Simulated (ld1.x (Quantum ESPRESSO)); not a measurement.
# Mg PAW: all-electron and pseudo phase curves

ld1.x (Quantum ESPRESSO) 7.5 input, shortened:

```
&input
   title='Mg', zed=12., rel=1, dft='PZ', iswitch=3,
   config='[Ne] 3s1 3p1 3d-2'
 /
 &inputp
   pseudotype=3, lpaw=.true., tm=.true., lloc=-1, rcloc=1.35,
   nlcc=.true., new_core_ps=.true.,
   which_augfun='BESSEL', rmatch_augfun=1.10
 /
6
2S  1  0   2.00   0.00  1.05  1.10  0.0
3S  2  0   1.00   0.00  1.05  1.10  0.0
2P  2  1   6.00   0.00  1.20  1.40  0.0
3P  3  1   1.00   0.00  1.20  1.40  0.0
3D  3  2  -2.00   0.25  1.05  1.35  0.0
3D  3  2  -2.00   1.00  1.05  1.35  0.0
 &test
   configts(1)='2s2 2p6 3s1 3p1'
 /
```

The phase is arctan(r·u′/u) with u = r·R(r), unwrapped; energies in Ry, scanned from -8 to 5 Ry. A pole is an energy at which the radial function vanishes at the test radius. The pseudo phase is shifted by a multiple of π to meet the all-electron one at the reference energy, and phase errors are pseudo minus all-electron; the curves can meet again beyond the range given. Levels narrower than the energy grid can be missing from the lists of poles.

| channel | radius (bohr) | reference energy (Ry) | poles, all-electron | poles, pseudo | unbroken range about the reference energy with phases within 0.05 rad | phase error 1 Ry above the reference energy (rad) |
| --- | --- | --- | --- | --- | --- | --- |
| s | 1.54 | -0.42 | -5.64 | -5.64 | the whole range | -0.000 |
| p | 1.54 | -0.16 | -3.19 | -3.19 | the whole range | -0.000 |
| d | 1.54 | 0.25 | none | none | the whole range | -0.000 |

Phases in the p channel:

```json
{"E (Ry)": "-8.00", "all-electron": "1.314", "pseudo": "1.314"}
{"E (Ry)": "-7.52", "all-electron": "1.302", "pseudo": "1.302"}
{"E (Ry)": "-7.04", "all-electron": "1.288", "pseudo": "1.288"}
{"E (Ry)": "-6.56", "all-electron": "1.270", "pseudo": "1.270"}
{"E (Ry)": "-6.08", "all-electron": "1.247", "pseudo": "1.247"}
{"E (Ry)": "-5.60", "all-electron": "1.215", "pseudo": "1.215"}
{"E (Ry)": "-5.12", "all-electron": "1.165", "pseudo": "1.165"}
{"E (Ry)": "-4.64", "all-electron": "1.066", "pseudo": "1.066"}
{"E (Ry)": "-4.16", "all-electron": "0.747", "pseudo": "0.746"}
{"E (Ry)": "-3.68", "all-electron": "-0.950", "pseudo": "-0.950"}
{"E (Ry)": "-3.20", "all-electron": "-1.567", "pseudo": "-1.567"}
{"E (Ry)": "-2.72", "all-electron": "-1.711", "pseudo": "-1.711"}
{"E (Ry)": "-2.24", "all-electron": "-1.782", "pseudo": "-1.783"}
{"E (Ry)": "-1.76", "all-electron": "-1.834", "pseudo": "-1.834"}
{"E (Ry)": "-1.28", "all-electron": "-1.879", "pseudo": "-1.879"}
{"E (Ry)": "-0.80", "all-electron": "-1.925", "pseudo": "-1.925"}
{"E (Ry)": "-0.32", "all-electron": "-1.975", "pseudo": "-1.975"}
{"E (Ry)": "0.16", "all-electron": "-2.036", "pseudo": "-2.036"}
{"E (Ry)": "0.64", "all-electron": "-2.113", "pseudo": "-2.113"}
{"E (Ry)": "1.12", "all-electron": "-2.216", "pseudo": "-2.216"}
{"E (Ry)": "1.60", "all-electron": "-2.361", "pseudo": "-2.362"}
{"E (Ry)": "2.08", "all-electron": "-2.575", "pseudo": "-2.577"}
{"E (Ry)": "2.56", "all-electron": "-2.886", "pseudo": "-2.892"}
{"E (Ry)": "3.04", "all-electron": "-3.284", "pseudo": "-3.292"}
{"E (Ry)": "3.52", "all-electron": "-3.670", "pseudo": "-3.680"}
{"E (Ry)": "4.00", "all-electron": "-3.961", "pseudo": "-3.971"}
{"E (Ry)": "4.48", "all-electron": "-4.159", "pseudo": "-4.167"}
{"E (Ry)": "4.96", "all-electron": "-4.294", "pseudo": "-4.301"}
```

Timing: the run behind this took 2.2 s of wall time on one thread (processor not recorded).
